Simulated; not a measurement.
Reactions of FH$_{5}$Si$_{2}$, SMILES `F[SiH2][SiH3]`.

Computed with an electronic-structure code on PBE0-D4/def2-TZVP structures; ΔE is electronic, products minus reactants. CBS: MP2 limit from def2 TZ/QZ plus the TZ coupled-cluster correction, frozen cores. This one scheme is used for every species. DFT in def2-TZVPP. For Se outer-core shells are correlated without core-valence functions, which leaves a few kJ/mol of doubt a bond. Scalar relativity is left out up to krypton. Each species was taken in one conformer, which may not be the lowest.

```json
{"reaction": "`F[SiH2][SiH3]` + `CO[SiH](O)F` → `CO[SiH](F)O[SiH2]F` + SiH₄", "B2PLYP (kJ/mol)": "-140", "MP2/CBS(def2) (kJ/mol)": "-145", "CCSD(T)/CBS(def2) (kJ/mol)": "-139"}
{"reaction": "`F[SiH2][SiH3]` + NH₃ → `N[SiH2]F` + SiH₄", "B2PLYP (kJ/mol)": "-86", "MP2/CBS(def2) (kJ/mol)": "-88", "CCSD(T)/CBS(def2) (kJ/mol)": "-81"}
{"reaction": "`F[SiH2][SiH3]` + `N[SiH2]S` → `N[SiH2]S[SiH2]F` + SiH₄", "B2PLYP (kJ/mol)": "-84", "MP2/CBS(def2) (kJ/mol)": "-97", "CCSD(T)/CBS(def2) (kJ/mol)": "-86"}
{"reaction": "`F[SiH2][SiH3]` + `F[SiH](F)S` → `F[SiH2]S[SiH](F)F` + SiH₄", "B2PLYP (kJ/mol)": "-77", "MP2/CBS(def2) (kJ/mol)": "-90", "CCSD(T)/CBS(def2) (kJ/mol)": "-79"}
{"reaction": "`F[SiH2][SiH3]` + H₂Se → `F[SiH2][SeH]` + SiH₄", "B2PLYP (kJ/mol)": "-77", "MP2/CBS(def2) (kJ/mol)": "-87", "CCSD(T)/CBS(def2) (kJ/mol)": "-77"}
{"reaction": "`F[SiH2][SiH3]` → `F[SiH3]` + `[SiH2]`", "B2PLYP (kJ/mol)": "223", "MP2/CBS(def2) (kJ/mol)": "241", "CCSD(T)/CBS(def2) (kJ/mol)": "229"}
```

Largest T1 diagnostic: 0.014, for `[SiH2]`.

Wall-clock times of runs on species here (3 to 13 atoms): PBE0-D4/def2-TZVPP single point (14 runs), 0.25 to 5.5 s each on 2 to 4 threads, plus one NVIDIA H100 GPU for one of the runs; PBE0-D4/def2-TZVP vibrational analysis (12 runs), 0.9 s to 2.4 min each on 2 to 4 threads. They ran on AMD EPYC 7R13 or Arm Neoverse V1 (where recorded). Some hosts and some GPUs were shared, and the program was a development build.
